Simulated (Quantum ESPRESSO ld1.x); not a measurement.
Valence configurations of Np IV (all share [Rn]). All-electron calculation, scalar-relativistic Kohn-Sham, PBE, spin-unpolarised, spherical densities, point nucleus. Program: ld1.x of Quantum ESPRESSO 7.5. Energies are relative to 5f4; eigenvalues in eV.

| valence | E (eV) | e(5f) | e(6d) | e(7p) | e(7s) |
|---|---|---|---|---|---|
| 5f4 | 0.000 | -27.069 | - | - | - |
| 5f3.5 6d0.5 | 2.565 | -28.892 | -23.263 | - | - |
| 5f3 6d1 | 5.695 | -30.771 | -23.983 | - | - |
| 5f3 7s1 | 6.694 | -32.640 | - | - | -24.085 |
| 5f3 6d0.5 7p0.5 | 9.321 | -32.338 | -25.102 | -17.649 | - |
| 5f3 7p1 | 13.141 | -33.911 | - | -18.386 | - |
| 5f2 6d2 | 13.762 | -34.671 | -25.415 | - | - |
| 5f2 6d0.5 7s1 7p0.5 | 19.767 | -38.258 | -27.860 | -18.902 | -25.776 |
| 5f2 7s1 7p1 | 24.347 | -39.882 | - | -19.610 | -26.610 |
| 5f2 7p2 | 31.353 | -41.119 | - | -20.259 | - |

NIST lists [Rn] 5f4 as the ground configuration; this level of theory agrees among the configurations tried. The energies are those of spherical spin-averaged densities, not of single terms.

Timing: 10 timed runs behind this needed 1.1 to 1.6 s of wall time each (median 1.2 s), on one thread of Intel Xeon at 2.6 GHz. The hosts were shared, so the times are rough.
